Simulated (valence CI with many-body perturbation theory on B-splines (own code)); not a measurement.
Results of a calculation; reference values are marked as such.
## Cf LVIII: magnetic and hyperfine properties of the levels

Level of theory: valence CI with perturbative core correlation (CI+MBPT): five valence electrons over a frozen Dirac-Fock core [Kr], a basis of 7 s, 7 p, 8 d, 6 f, 4 g, 1 h functions for each j, with the one-electron correlation potential Σ1, the two-electron term Σ2, the three-electron term Σ3, Breit, model QED; selected CI, second order for the rest (own B-spline code, finite nucleus).

No measured spectrum was set against this ion. As an estimate, large intervals hold to a few tenths of a per cent, small ones and those within an open d or f shell to about a per cent. The list stops below the first excitations out of the core. Only levels of the ground parity were solved; by the run's estimate the other parity begins above the list, which can be wrong where configurations are misplaced.

A/g_I is the dipole constant over the nuclear g factor μ/I (μ in nuclear magnetons, uniformly magnetised nucleus), B/Q the quadrupole constant per barn. Both hold the static response of the core; the bare values leave it out. Large factors of s and p1/2 electrons are usually good to 5 to 10 %; those of open d and f shells near neutrality can be off by tens of per cent, and small factors of p3/2, d and f electrons come from cancelling terms and can be off by a factor of two or in sign, in half-filled shells by more. B is blank for J = 1/2, where it vanishes, and for nearly pure S terms. Energies count from the lowest level.

Levels are named by their leading jj configuration (3d3/2^4 stands for four electrons in 3d with j = 3/2), which in mixed levels can hold well under half, so a name can repeat and another be missing. Letters in brackets count levels of one name in rising energy.

| Level | E (eV) | g | A/g_I (MHz) | A/g_I bare | B/Q (MHz/b) | B/Q bare |
| --- | --- | --- | --- | --- | --- | --- |
| (4d3/2^4 4d5/2) J=5/2 | 0.00 | 1.230 | 29100 | 30500 | 64400 | 61900 |
| (4d3/2^3 4d5/2^2) J=5/2 [a] | 71.62 | 1.320 | 15000 | 17100 | 19900 | 18900 |
| (4d3/2^3 4d5/2^2) J=7/2 [a] | 78.15 | 1.170 | 33000 | 34000 | 74800 | 72300 |
| (4d3/2^3 4d5/2^2) J=3/2 [a] | 79.22 | 1.115 | 45300 | 46100 | 57000 | 55100 |
| (4d3/2^3 4d5/2^2) J=11/2 | 79.49 | 1.091 | 45300 | 45800 | -10500 | -10800 |
| (4d3/2^3 4d5/2^2) J=9/2 | 82.44 | 1.128 | 39800 | 40500 | 71500 | 69000 |
| (4d3/2^3 4d5/2^2) J=5/2 [b] | 84.70 | 1.120 | 41400 | 42100 | -7270 | -6920 |
| (4d3/2^3 4d5/2^2) J=7/2 [b] | 86.95 | 1.056 | 50500 | 50700 | -84000 | -81300 |
| (4d3/2^3 4d5/2^2) J=1/2 | 87.40 | 1.707 | -29100 | -24200 |  |  |
| (4d3/2^3 4d5/2^2) J=3/2 [b] | 97.88 | 0.809 | 81500 | 80000 | -80200 | -77600 |
| (4d3/2^2 4d5/2^3) J=5/2 [a] | 148.94 | 1.343 | 8180 | 10300 | 2390 | 2330 |
| (4d3/2^2 4d5/2^3) J=7/2 [a] | 154.34 | 1.209 | 28000 | 29300 | -1420 | -1380 |
| (4d3/2^2 4d5/2^3) J=11/2 | 155.09 | 1.094 | 43700 | 44200 | 577 | 586 |
| (4d3/2^2 4d5/2^3) J=9/2 [a] | 155.97 | 1.143 | 37200 | 38000 | -3820 | -3700 |
| (4d3/2^2 4d5/2^3) J=1/2 [a] | 158.41 | 0.409 | 139000 | 135000 |  |  |
| (4d3/2^2 4d5/2^3) J=13/2 | 158.50 | 1.068 | 47600 | 47900 | -13.4 | 13.5 |
| (4d3/2^2 4d5/2^3) J=3/2 [a] | 159.56 | 1.157 | 35900 | 36800 | 243 | 189 |
| (4d3/2^2 4d5/2^3) J=5/2 [b] | 159.98 | 1.019 | 54100 | 54100 | -3940 | -3760 |
| (4d3/2^2 4d5/2^3) J=9/2 [b] | 163.49 | 1.102 | 42800 | 43400 | 852 | 828 |
| (4d3/2^2 4d5/2^3) J=7/2 [b] | 164.70 | 0.983 | 59400 | 59100 | -2150 | -2070 |
| (4d3/2^2 4d5/2^3) J=3/2 [b] | 165.54 | 0.866 | 75000 | 73900 | 4030 | 3980 |
| (4d3/2^2 4d5/2^3) J=5/2 [c] | 165.56 | 1.052 | 49500 | 49700 | 3130 | 2970 |
| (4d3/2^2 4d5/2^3) J=1/2 [b] | 169.27 | 1.736 | -42500 | -37700 |  |  |
| (4d3/2^2 4d5/2^3) J=7/2 [c] | 169.76 | 1.027 | 53400 | 53400 | 1880 | 1810 |
| (4d3/2^2 4d5/2^3) J=9/2 [c] | 174.69 | 1.102 | 42800 | 43300 | 11000 | 10700 |
| (4d3/2^2 4d5/2^3) J=3/2 [c] | 182.62 | 1.178 | 32700 | 33800 | -9490 | -9230 |
| (4d3/2^2 4d5/2^3) J=5/2 [d] | 185.55 | 1.176 | 32800 | 33800 | 8320 | 8090 |

The calculation behind this took 3.6 min on one thread of Arm Neoverse V1. The host was shared with other jobs, which can slow a run.
